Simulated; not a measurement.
Relaxation of a periodic cell of 36 atoms, H4CO (contents 6 CH3OH, density as packed 0.99 g/cm³ with natural masses), to a largest force component of 0.3 eV/Å in at most 15 steps.

Computed with an electronic-structure code, DFT PBE-D3(BJ), scalar-relativistic, plane waves, PAW. Settings: cutoff 420 eV, k mesh 1x1x1, fermi-dirac smearing 0.05 eV, no spin polarisation.

```xyz
36
Lattice="6.8513 0.0000 0.0000 0.0000 6.8513 0.0000 0.0000 0.0000 6.8513" Properties=species:S:1:pos:R:3
C 1.383 4.996 5.197
O 0.229 5.759 5.530
H 1.020 4.081 4.730
H 0.534 6.580 5.947
H 2.034 5.516 4.484
H 1.972 4.726 6.081
C 3.984 2.542 3.463
O 5.259 2.069 3.881
H 3.728 1.978 2.567
H 5.504 2.562 4.680
H 3.208 2.367 4.218
H 3.998 3.609 3.211
C 1.421 4.017 1.612
O 0.148 3.825 2.219
H 2.132 3.443 2.205
H -0.498 4.331 1.702
H 1.449 3.646 0.580
H 1.731 5.069 1.619
C 3.890 2.586 6.808
O 3.655 1.218 7.123
H 4.112 3.083 7.752
H 3.455 0.760 6.292
H 4.746 2.717 6.135
H 3.011 3.066 6.360
C 5.493 0.249 1.628
O 6.870 0.230 1.267
H 5.206 1.299 1.682
H 7.143 -0.699 1.214
H 4.861 -0.247 0.882
H 5.314 -0.212 2.607
C 4.640 5.710 5.187
O 5.256 6.989 5.094
H 5.257 5.030 4.600
H 4.719 7.609 5.612
H 4.601 5.342 6.219
H 3.625 5.707 4.772
```

Question: Where does it end, and by what steps?

Answer: It did not converge within its limit. Limits of this set-up: coarse k mesh. After 14 steps the energy has fallen by 4.240 eV; H4 moved furthest, 1.67 Å.

```
step  energy less start (eV)  largest force component (eV/Å)  accepted
   0                  0.0000                           1.913       yes
   1                 -0.8353                           0.954       yes
   2                 -1.3249                           0.680       yes
   3                 -1.6912                           1.269       yes
   4                 -2.0294                           1.473       yes
   5                 -2.3194                           1.528       yes
   6                 -2.6106                           1.525       yes
   7                 -2.9321                           0.934       yes
   8                 -3.1996                           0.529       yes
   9                 -3.4210                           0.468       yes
  10                 -3.6460                           0.878       yes
  11                 -3.8301                           1.137       yes
  12                 -3.9831                           1.202       yes
  13                 -4.1337                           0.836       yes
  14                 -4.2404                           0.670       yes
```

```xyz
36
Lattice="6.8513 0.0000 0.0000 0.0000 6.8513 0.0000 0.0000 0.0000 6.8513" Properties=species:S:1:pos:R:3
C 0.918 4.777 5.209
O -0.287 4.750 5.974
H 1.314 3.751 5.171
H -0.799 5.597 5.775
H 0.720 5.111 4.176
H 1.669 5.440 5.667
C 4.148 2.500 3.714
O 5.413 2.679 4.320
H 4.199 1.581 3.118
H 5.466 3.558 4.748
H 3.328 2.376 4.442
H 3.890 3.333 3.042
C 1.305 3.678 1.779
O 0.287 4.678 1.718
H 1.238 3.145 2.737
H -0.025 4.689 0.766
H 1.175 2.933 0.978
H 2.304 4.131 1.686
C 3.970 2.468 7.048
O 3.445 1.156 6.802
H 4.106 2.647 8.114
H 2.532 1.061 7.201
H 4.937 2.528 6.540
H 3.315 3.251 6.632
C 6.538 0.805 1.848
O 7.781 0.400 1.257
H 6.400 1.876 1.673
H 7.801 -0.577 1.434
H 5.686 0.269 1.395
H 6.533 0.635 2.935
C 4.232 5.806 4.278
O 5.033 6.656 5.097
H 4.872 5.422 3.472
H 4.425 7.134 5.724
H 3.832 4.959 4.859
H 3.387 6.355 3.831
```

Run time: 29 s on 1 thread of Arm Neoverse V2, on a shared host, peak memory 0.37 GiB.
